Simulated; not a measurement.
Trial structure: H6S2Si2 (intended: SMILES S[SiH2][SiH2]S), force-field geometry of the drawing.

```xyz
10

S      2.4649     0.4421    -0.2929
Si     0.8501    -0.5228     0.7402
Si    -0.9497    -0.5714    -0.5804
S     -1.5082     1.4360    -1.0946
H      1.7416     1.6437    -0.4078
H      0.5347     0.2269     1.9651
H      1.2397    -1.8972     1.0880
H     -2.0597    -1.2234     0.1298
H     -0.6368    -1.3228    -1.8048
H     -1.6766     1.7890     0.2572
```
Charge 0, spin multiplicity 1.

Q: What does the optimisation end at, by B3LYP (VWN5)/def2-TZVP, restricted?

A: After 9 energy evaluations the energy has fallen by 5.37 kcal/mol and the intended bonds are there. The end point (C1): minimum.

Final geometry:
Bond lengths (Å): S1–Si2 2.156, S1–H5 1.346, Si2–Si3 2.353, Si2–H6 1.486, Si2–H7 1.483, Si3–S4 2.166, Si3–H8 1.485, Si3–H9 1.481, S4–H10 1.345; angles (°): Si2–S1–H5 94.7, S1–Si2–Si3 110.2, S1–Si2–H6 111.9, S1–Si2–H7 105.1, Si3–Si2–H6 109.2, Si3–Si2–H7 112.2, H6–Si2–H7 108.3, Si2–Si3–S4 110.1, Si2–Si3–H8 111.5, Si2–Si3–H9 111.1, S4–Si3–H8 110.7, S4–Si3–H9 104.0, H8–Si3–H9 109.3, Si3–S4–H10 95.5.

Bonds are judged by distance (1.2 times the sum of covalent radii, 1.32 for bridging hydrogen, 1.5 where pieces are held stiffly; atoms across a flat four-ring of two O, N, S or halogen bridges, and doubly bridged s-block atoms, are not joined).
